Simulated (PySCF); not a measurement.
A PySCF script (with the pyscf-properties extension) for the NMR shieldings of `COC(=O)O[SiH2]O[SiH3]`, C2H8O4Si2, on a GFN2-xTB geometry:

```python
import basis_set_exchange as bse
import numpy as np
from pyscf import gto, dft
from pyscf.prop import nmr

atoms = """
C     3.691956    0.549737    0.308210
O     2.304055    0.720243    0.565264
C     1.486304   -0.056547   -0.141200
O     1.844177   -0.864886   -0.952021
O     0.238010    0.186050    0.173802
Si   -0.981725   -0.653454   -0.570320
O    -2.267156   -0.014430    0.138817
Si   -3.844369    0.207319    0.461079
H     4.203336    1.251415    0.961912
H     3.997686   -0.474947    0.527403
H     3.914113    0.766543   -0.738132
H    -0.875780   -2.063525   -0.231878
H    -0.990943   -0.336041   -1.989135
H    -3.866868    1.248736    1.482311
H    -4.487067    0.613147   -0.787225
H    -4.373330   -1.070416    0.933988
"""
names = dict.fromkeys(["C", "O", "Si", "H"], "pcSseg-1")
basis = {el: gto.basis.parse(bse.get_basis(n, elements=[el], fmt="nwchem")) for el, n in names.items()}
mol = gto.M(atom=atoms, basis=basis, charge=0, verbose=0)
mf = dft.RKS(mol, xc="PBE0")
mf.grids.level = 2
mf.grids.alignment = dft.numint.BLKSIZE   # the property module wants whole blocks of grid points
mf.conv_tol = 1e-9
mf.kernel()

calc = nmr.RKS(mf)   # GIAO
C = mf.mo_coeff
Co = C[:, mf.mo_occ > 0]
resp = mf.gen_response(singlet=True, hermi=2)
def vind(x):   # induced exchange potential for any number of trial vectors
    d = np.einsum("pi,xij,qj->xpq", C, 2 * x.reshape(-1, C.shape[1], Co.shape[1]), Co, optimize=True)
    return np.einsum("xpq,pi,qj->xij", resp(d - d.transpose(0, 2, 1)), C, Co, optimize=True).ravel()
mo1, _ = nmr.rhf.solve_mo1(calc, with_cphf=vind)
sigma = calc.kernel(mo1)
for i, s in enumerate(sigma):   # ppm
    w = np.linalg.eigvalsh((s + s.T) / 2)
    print("%2d %-2s iso %8.1f  s11 %8.1f  s22 %8.1f  s33 %8.1f" % (i, mol.atom_pure_symbol(i), w.mean(), *w))
```

Problem. Give the expected output.

Solution. 
```
 0 C  iso    130.6  s11    102.8  s22    109.7  s33    179.3
 1 O  iso    185.1  s11     39.1  s22    224.9  s33    291.2
 2 C  iso     26.8  s11    -58.4  s22     59.3  s33     79.6
 3 O  iso     15.1  s11   -121.6  s22    -98.0  s33    265.0
 4 O  iso    166.2  s11     72.5  s22    159.5  s33    266.6
 5 Si iso    386.1  s11    368.3  s22    389.3  s33    400.8
 6 O  iso    307.5  s11    245.9  s22    308.7  s33    367.8
 7 Si iso    391.3  s11    355.8  s22    360.1  s33    458.1
 8 H  iso     27.9  s11     24.0  s22     26.1  s33     33.6
 9 H  iso     27.8  s11     24.1  s22     25.7  s33     33.5
10 H  iso     27.8  s11     24.1  s22     25.7  s33     33.5
11 H  iso     26.6  s11     22.8  s22     25.7  s33     31.3
12 H  iso     26.6  s11     22.8  s22     25.7  s33     31.3
13 H  iso     26.5  s11     22.9  s22     25.2  s33     31.5
14 H  iso     26.5  s11     23.1  s22     25.0  s33     31.4
15 H  iso     26.5  s11     23.1  s22     25.0  s33     31.4
```

These numbers come from an equivalent density-fitted implementation of the same equations, which agrees with the script to about 0.01 ppm for H and up to a few tenths of a ppm for heavy atoms, so last digits may differ.

Problem. Turn these shieldings into chemical shifts. References, each an isolated molecule treated in the same way: TMS for 13C (σref 186.93) and 29Si (σref 349.16) and 1H (σref 31.72); 17O (σref 336.08) against H2O.

Solution. Averaging equivalent atoms: C 2: 160.1; C 0: 56.3; O 3: 321.0; O 4: 169.9; O 1: 151.0; O 6: 28.6; Si 5: -37.0; Si 7: -42.2; H 13/14/15: 5.20; H 11/12: 5.12; H 8/9/10: 3.90 ppm. Unscaled 17O shifts of doubly bonded oxygen tend to come out too high, by tens of ppm or more. Experimental scales use liquid or dissolved standards, which lie at an offset from isolated H2O (liquid H2O: subtract about 36 ppm).

Size and cost of the density-fitted run: 190 basis functions, 67 s wall time on 1 thread of an Arm Neoverse N1, shared host; peak memory 0.98 GiB.
